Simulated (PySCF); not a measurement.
B(Cl)(Br)(Et) (C₂H₅BBrCl), SMILES CCB(Cl)Br.

Geometry optimised at B3LYP-D3(BJ)/def2-SVP. One conformer was computed; it need not be the lowest.

Two levels are set side by side: PBE/def2-TZVP (PySCF) and CAM-B3LYP/def2-TZVP (PySCF). Same geometry, gas phase. Differences are taken from unrounded values.

```
quantity                       PBE
---------------------------  -----
orbital gap (eV)              4.73
highest occupied level (eV)  -7.04
lowest empty level (eV)      -2.31
dipole moment (D)             1.46
mean polarisability (bohr³)   72.4
```

These are the PBE values. What does CAM-B3LYP give? (The exact figures need the calculation; the answer reports its results.)


| quantity | CAM-B3LYP | PBE minus CAM-B3LYP |
|---|---|---|
| orbital gap (eV) | 9.46 | -4.73 |
| highest occupied level (eV) | -9.69 | 2.64 |
| lowest empty level (eV) | -0.23 | -2.08 |
| dipole moment (D) | 1.56 | -0.10 |
| mean polarisability (bohr³) | 68.9 | 3.5 |

PBE's occupied levels lie high since its potential decays too fast outside the molecule; exact exchange lowers them and widens the gap. PBE's more diffuse valence density responds more strongly to a field. Differences between two approximate levels are no errors against the true value.

Rough cost on one machine, each run with all the roots and properties that it gave: CAM-B3LYP against PBE within a factor of 2.
